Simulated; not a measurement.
C4H9NO (SMILES CC(=O)N(C)C), singlet, at a GFN2-xTB geometry. Base run: CCSD(T)/pcseg-1.

The program was given this input:
Input:
```yaml
crystal:
  periodic: [false, false, false]
  atoms:
    - {symbol: C, position_ang: [-1.67732196, -0.50074772, -0.65125544]}
    - {symbol: N, position_ang: [-0.57422778, -0.00792134, 0.14175086]}
    - {symbol: C, position_ang: [-0.86869143, 0.33280828, 1.51208061]}
    - {symbol: C, position_ang: [0.67424499, -0.00386145, -0.38905005]}
    - {symbol: C, position_ang: [1.78455202, 0.44966916, 0.53412904]}
    - {symbol: O, position_ang: [0.88585823, -0.33651426, -1.53961564]}
    - {symbol: H, position_ang: [-2.44944444, 0.26546260, -0.74932265]}
    - {symbol: H, position_ang: [-1.29193779, -0.75297076, -1.63723256]}
    - {symbol: H, position_ang: [-2.11223673, -1.39244003, -0.19336541]}
    - {symbol: H, position_ang: [-0.34513720, 1.23939610, 1.81400081]}
    - {symbol: H, position_ang: [-0.59346284, -0.47578459, 2.19769932]}
    - {symbol: H, position_ang: [-1.93881019, 0.51078421, 1.60496050]}
    - {symbol: H, position_ang: [2.72960926, 0.32720761, 0.01256754]}
    - {symbol: H, position_ang: [1.66052237, 1.49927813, 0.79283406]}
    - {symbol: H, position_ang: [1.79692460, -0.14057928, 1.44710246]}
basis:
  gaussian:
    orbitals: pcseg-1.json
magnetization: {spin_polarized: false}
correlation: {method: ccsd_t}
```
The basis file holds pcseg-1 in the JSON format of the Basis Set Exchange.

Each row names what was changed in the base input (with any setting that the change needs).

| change | ΔE vs base (kcal/mol) | MP2 correlation (Eh) | CC correlation without the perturbative part (Eh) | basis functions | core-seconds (rough) |
|---|---|---|---|---|---|
| base | 0.000 | -0.91271 | -0.96468 | 129 | 20 |
| reference functional = pbe0 | ? | - | ? | 129 | 40 |
| diis_vectors = 2 | 0.000 | -0.91271 | -0.96467 | 129 | 30 |
| method = ccsd | ? | -0.91271 | -0.96468 | 129 | 20 |
| method = bccd | ? | -0.91271 | ? | 129 | 20 |
| diis_vectors = 4 | 0.000 | -0.91271 | -0.96468 | 129 | 30 |
| electrons = outside_noble_gas | 0.000 | -0.91271 | -0.96468 | 129 | 30 |
| lower_state_search = off | 0.000 | -0.91271 | -0.96468 | 129 | 30 |
| fitting = cc-pVTZ-JKFIT (mean field), cc-pVTZ-RIFIT (correlation) | 0.078 | -0.91263 | -0.96465 | 129 | 30 |
| accuracy = high | -0.005 | -0.91271 | -0.96468 | 129 | 100 |

Some entries are withheld; supply them.


- reference functional = pbe0, ΔE vs base (kcal/mol): 1.26
- reference functional = pbe0, CC correlation without the perturbative part (Eh): -0.98712
- method = ccsd, ΔE vs base (kcal/mol): 18.89
- method = bccd, ΔE vs base (kcal/mol): 20.08
- method = bccd, CC correlation without the perturbative part (Eh): -0.96278
